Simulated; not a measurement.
Al3+, 10 electrons, occupied as 1s1 2s2 2p6 3d1 (not the ground configuration). Method: non-relativistic Kohn-Sham, PBE, spin-polarised, spherical densities, point nucleus; open shells are filled with parallel spins first; computed with a radial shooting solver on a logarithmic mesh with Libxc functionals.

Unscreened Slater integrals over Kohn-Sham orbitals (eV). They are taken over the spin-up orbitals.

\begin{tabular}{lr}
integral & value \\ \hline
F0(3d,3d) & 10.203 \\
F2(3d,3d) & 5.1867 \\
F4(3d,3d) & 3.3391 \\
F0(3d,2p) & 13.457 \\
F2(3d,2p) & 1.8793 \\
G1(3d,2p) & 1.0738 \\
G3(3d,2p) & 0.60133 \\
F0(3d,2s) & 13.444 \\
G2(3d,2s) & 0.88584 \\
F0(3d,1s) & 13.549 \\
G2(3d,1s) & 0.0049175 \\
F0(2p,2p) & 47.040 \\
F2(2p,2p) & 21.656 \\
F0(2p,2s) & 44.211 \\
G1(2p,2s) & 26.004 \\
F0(2p,1s) & 66.011 \\
G1(2p,1s) & 9.7377 \\
F0(2s,2s) & 42.348 \\
F0(2s,1s) & 59.833 \\
G0(2s,1s) & 4.8849 \\
F0(1s,1s) & 218.22 \\
\end{tabular}

Derived for the open shells (J is the average intra-shell exchange parameter used in DFT+U). 3d: Racah B = F2/49 - 5 F4/441 = 0.06799 eV, C = 35 F4/441 = 0.2650 eV, C/B = 3.90, F4/F2 = 0.644, J = (F2 + F4)/14 = 0.6090 eV.

Cost: the calculation behind this took 0.07 s of wall time on one thread (processor not recorded).
